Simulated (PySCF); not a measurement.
Screening by computed properties: pick the candidate that meets the target.

Species are written as SMILES; each is one conformer at its optimised geometry, gas phase, non-relativistic unless stated. Electronic properties by PySCF.

Dipoles, sizes and rotational constants follow the conformer. The torsions of the flexible species, by atom-mapped SMILES:
- `[CH3:1][O:2][CH2:3][C:4]1=[C:5]([Si@H:6]([F:7])[O:8][CH3:9])[CH2:10]1`: C1–O2–C3–C4 -179°, O2–C3–C4–C5 5°, C4–C5–Si6–F7 140°, C5–Si6–O8–C9 -57°
- `[CH3:1][S:2][C@@H:3]1[CH2:4][C@@:5]([F:6])([C:7]([CH3:8])=[O:9])[O:10]1`: C1–S2–C3–C4 174°, C4–C5–C7–C8 -176°
- `[CH3:1][P:2]([CH3:3])[P@@:4]([CH3:5])(=[O:6])[CH:7]1[CH2:8][CH2:9]1`: C1–P2–P4–C5 -176°, P2–P4–C7–C8 -166°
- `[CH3:1]/[CH:2]=[CH:3]/[C:4]([F:5])=[CH:6]\[S:7]([CH3:8])(=[O:9])=[O:10]`: C2–C3–C4–F5 -4°, C4–C6–S7–C8 -84°
- `[CH3:1][O:2][CH2:3][C:4]1=[C:5]([F:6])[Si@H:7]([O:8][CH3:9])[CH2:10]1`: C1–O2–C3–C4 -177°, O2–C3–C4–C5 -140°, C5–Si7–O8–C9 92°
- `[CH3:1][CH:2]([CH3:3])[C@@H:4]([CH3:5])[C@@H:6]([CH3:7])[OH:8]`: C1–C2–C4–C5 165°, C2–C4–C6–C7 155°, H–O8–C6–C4 -65°
- `[CH2:1]=[C:2]([O:3][SiH2:4][C@H:5]([CH3:6])[F:7])[C:8]([CH3:9])=[O:10]`: C1–C2–O3–Si4 -179°, C2–O3–Si4–C5 180°, O3–Si4–C5–C6 -64°, C1–C2–C8–C9 -1°
- `[CH3:1][Si:2]([CH3:3])([CH3:4])[c:5]1[n:6][n:7][c:8]([F:9])[o:10]1`: C1–Si2–C5–N6 0°

Task: Wanted: HOMO–LUMO gap above 8 eV (PBE0/pcSseg-1) and smallest rotational constant above 0.7 GHz (GFN2-xTB), at GFN2-xTB geometries. Which candidate meets both?
A. `[P@](P(C)C)(C)(C1CC1)=O`
B. `C(/C=C/C)(=C/S(C)(=O)=O)F`
C. `COCC1=C(F)[Si@H](OC)C1`
D. `CS[C@@H]1C[C@@](F)(C(C)=O)O1`
E. `COCC1=C([Si@H](F)OC)C1`
F. `[C@@H](C)(C(C)C)[C@@H](C)O`

Result: F. Computed values:
| species | HOMO–LUMO gap | smallest rotational constant |
| --- | --- | --- |
| C(/C=C/C)(=C/S(C)(=O)=O)F | 5.63 eV | 0.559 GHz |
| CS[C@@H]1C[C@@](F)(C(C)=O)O1 | 5.76 eV | 0.614 GHz |
| COCC1=C([Si@H](F)OC)C1 | 6.67 eV | 0.506 GHz |
| COCC1=C(F)[Si@H](OC)C1 | 6.97 eV | 0.453 GHz |
| [P@](P(C)C)(C)(C1CC1)=O | 7.21 eV | 0.758 GHz |
| [C@@H](C)(C(C)C)[C@@H](C)O | 8.70 eV | 1.341 GHz |

Task: Wanted: HOMO energy between -7.3 eV and -6.76 eV (PBE0/pcSseg-1) and dipole moment below 3 D (PBE0/pcSseg-1), at GFN2-xTB geometries. Which candidate meets both?
A. `F[Si@@H](C1=C(COC)C1)OC`
B. `CS[C@@H]1C[C@@](F)(C(C)=O)O1`
C. `C=C(O[SiH2][C@H](C)F)C(=O)C`
D. `CP(C)[P@@](C)(=O)C1CC1`
E. `c1(oc(nn1)[Si](C)(C)C)F`

Result: B. Computed values:
```csv
species,HOMO energy,dipole moment
c1(oc(nn1)[Si](C)(C)C)F,-8.03 eV,3.96 D
C=C(O[SiH2][C@H](C)F)C(=O)C,-7.38 eV,5.51 D
F[Si@@H](C1=C(COC)C1)OC,-7.23 eV,5.07 D
CS[C@@H]1C[C@@](F)(C(C)=O)O1,-6.82 eV,1.24 D
CP(C)[P@@](C)(=O)C1CC1,-6.70 eV,2.28 D
```

Time and hardware: 8 timed runs behind this (PBE0/pcSseg-1 NMR shielding; inputs of 19 to 24 atoms) needed 41 s to 3.2 min of wall time each (median 95 s), on one thread of various Arm Neoverse and Intel Xeon processors (where recorded). Some hosts were shared, so the times are rough.
